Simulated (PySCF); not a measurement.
Input of an EPR job (settings, then geometry in Å):

```
{"job": {"kind": "epr", "basis": "pcH-1"}, "charge": 0, "multiplicity": 2}
F     -1.021816     1.014967     1.245635
C     -1.169788     0.302629     0.111699
F     -2.241591     0.768747    -0.509192
F     -1.440839    -0.946164     0.501191
S      0.309792     0.383271    -0.910653
Ge     1.620234     0.104823     0.914192
H      2.907175    -0.379869     0.164430
H      1.045892    -1.238991     1.492968
```

The calculation used UKS B3LYP, def2-TZVP with uncontracted s and p shells and three added tight s functions on Ge, pcH-1 on C F H S, non-relativistic, mean-field spin-orbit, GIAO in PySCF 2.14.0. Geometry: GFN2-xTB, one conformer, isolated molecule. Scalar relativity, which matters for contact couplings of copper and heavier atoms, is left out. Couplings are sensitive to structure, and on GFN2-xTB geometries they can be far from those on DFT ones, by a factor of two or more for some ions and for spin on atoms past the first row.

Output of the driver script. Atoms in this output count from 0.

```
UKS, coarse grid
  cycle   1  E = -2813.87520816  |g| = 1.47e+00
  cycle   2  E = -2813.58970592  |g| = 1.41e+00
  cycle   3  E = -2814.02980229  |g| = 4.12e-01
  cycle   4  E = -2814.08175269  |g| = 8.95e-02
  cycle   5  E = -2814.08386878  |g| = 1.88e-02
  cycle   6  E = -2814.08395057  |g| = 6.87e-03
  cycle   7  E = -2814.08396285  |g| = 1.89e-03
  cycle   8  E = -2814.08396602  |g| = 5.08e-04
UKS, final grid
  cycle   1  E = -2814.08388535  |g| = 4.57e-04
  cycle   2  E = -2814.08388528  |g| = 6.44e-04
  cycle   3  E = -2814.08388547  |g| = 9.87e-05
  cycle   4  E = -2814.08388547  |g| = 3.74e-05
  cycle   5  E = -2814.08388547  |g| = 1.46e-05
E = -2814.08388547 Eh   <S^2> = 0.7527 (exact 0.7500)
g shifts (ppm)      1          2          3
  rmc          -172       -172       -172
  gc              2         20         17
  oz_so         425      16255      22330
  total         255      16103      22176
hyperfine (MHz)  atom isotope    a_iso     a_fc   dipolar eigenvalues
    0   19F       6.54       6.53    -15.59    -12.67     28.26
    1   13C      -3.95      -3.97     -0.79     -0.33      1.12
    2   19F      -2.57      -2.43     -2.49      0.51      1.98
    3   19F      -3.54      -3.42     -6.10     -3.28      9.38
    4   33S       6.01       4.84    -20.84    -17.92     38.76
    5  73Ge    -304.69    -307.27    -55.09     26.50     28.59
    6    1H     142.36     142.25     -5.12     -0.40      5.52
    7    1H     202.44     202.33     -4.97     -0.87      5.84
```

|g| in the SCF lines is the orbital gradient. In the g block, columns 1 to 3 are the principal axes in rising order; rmc is the relativistic mass correction, gc the gauge correction and oz_so the orbital-Zeeman/spin–orbit term. a_fc is the Fermi-contact part of a_iso, the rest being spin–orbit.

Task: Is the state sound, as far as the log shows?

Result: The SCF converged after 13 cycles in all, 8 of them on the coarse grid; no stability test was run. The unrestricted determinant has ⟨S²⟩ = 0.7527 (exact 0.7500), so spin contamination is small.

Task: What are the principal g values and g_iso?

Result: Adding the total shifts to 2.002319 gives 2.00257, 2.01842, 2.02449; their mean shift is 12845 ppm, so g_iso = 2.01516.

Task: Which couplings shape the isotropic spectrum at natural abundance (0.05 mT or more)? Keep the log's numbering.

Result: atoms 6, 7 (1H, I = 1/2): mean 172.4 MHz = 6.11 mT in magnitude, a 1:2:1 triplet. Together 3 lines to first order. Class means assume fast exchange of nuclei equivalent by connectivity; if that motion is slow, each nucleus keeps its own coupling. The 1H value of +172.4 MHz is a mean of couplings from 142.4 to 202.4 MHz in this one geometry, not an average over conformers.

Task: How large is the spin–orbit part of a_iso for atom 4 (33S)?

Result: a_iso − a_fc = 6.01 − (4.84) = +1.17 MHz.

The species is `FC(F)(F)[S][GeH2]` [radical]. The run used 238 basis functions and 12 iterations of the response equations.

The values belong to the conformer `[F:1][C:2]([F:3])([F:4])[S:5][GeH2:6]`: F1–C2–S5–Ge6 43°.
Labels such as C1 count atoms from 1, the log's own numbers from 0.

Cost: the PySCF run behind this (8 atoms in its input) took 1.8 min on one thread of Arm Neoverse V2, with a peak memory of 1 GiB. The host was shared with other jobs, which can slow a run.
